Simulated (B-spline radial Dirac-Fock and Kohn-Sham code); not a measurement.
Atomic dubnium: differential elastic cross section for electrons at 13.1 keV

These are calculated numbers from a B-spline atomic structure program; the model is relativistic (Dirac) partial waves in the static field of the Dirac-Fock atom with Furness-McCarthy exchange, without polarisation or absorption potentials.

| θ (°) | dσ/dΩ (Å²/sr) | Sherman function |
| --- | --- | --- |
| 0 | 138 | 0.000 |
| 0.5 | 126 | 0.000 |
| 1 | 97.1 | 0.000 |
| 2 | 46.1 | 0.000 |
| 4 | 11.6 | 0.000 |
| 8 | 1.69 | -0.001 |
| 12 | 0.519 | -0.002 |
| 16 | 0.232 | 0.000 |
| 24 | 0.0696 | 0.020 |
| 32 | 0.0298 | 0.027 |
| 45 | 0.0118 | -0.066 |
| 60 | 0.00615 | -0.100 |
| 75 | 0.00369 | 0.126 |
| 90 | 0.00201 | 0.394 |
| 105 | 0.00112 | 0.224 |
| 120 | 0.00122 | -0.427 |
| 135 | 0.00218 | -0.455 |
| 150 | 0.00352 | -0.282 |
| 165 | 0.00464 | -0.129 |
| 180 | 0.00507 | 0.000 |

The total elastic cross section is 0.969 Å², the first transport cross section 0.0441 Å² and the second, weighted with (3/2) sin²θ, 0.0675 Å². The mean deflection is ⟨1 − cos θ⟩ = 0.0455, and 1.3 % of the collisions scatter beyond 90°.

On this grid of angles the cross section has a minimum near 105°.
